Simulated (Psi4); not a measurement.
Input for Psi4:
```
memory 2 GB

molecule mol {
0 3
C     0.255200    0.360500    1.252100
Si    1.347300   -0.249000   -0.203200
C    -0.259600   -0.389800   -1.242300
Si   -1.342500    0.281200    0.192500
H     0.505500    1.346900    1.631900
H     0.250600   -0.304700    2.112200
H     2.304600    0.741400   -0.698700
H     2.037500   -1.520200    0.036800
H    -0.274600    0.210000   -2.147900
H    -0.504300   -1.405000   -1.545600
H    -1.959900    1.582100   -0.071400
H    -2.360000   -0.653400    0.683600
}

set {
  basis pcseg-2
  reference uhf
  freeze_core true
}

energy('mp2')
print_variables()
```

Problem. Predict the total energy from MP2/pcseg-2 run with Psi4.

Solution. -658.5844 Eh

Problem. What number of basis functions does MP2/pcseg-2 give?

Solution. 240

Problem. Predict the nuclear repulsion energy from MP2/pcseg-2.

Solution. 217.2453 Eh

These values belong to the state on which the SCF converged, which isn't shown to be the lowest.
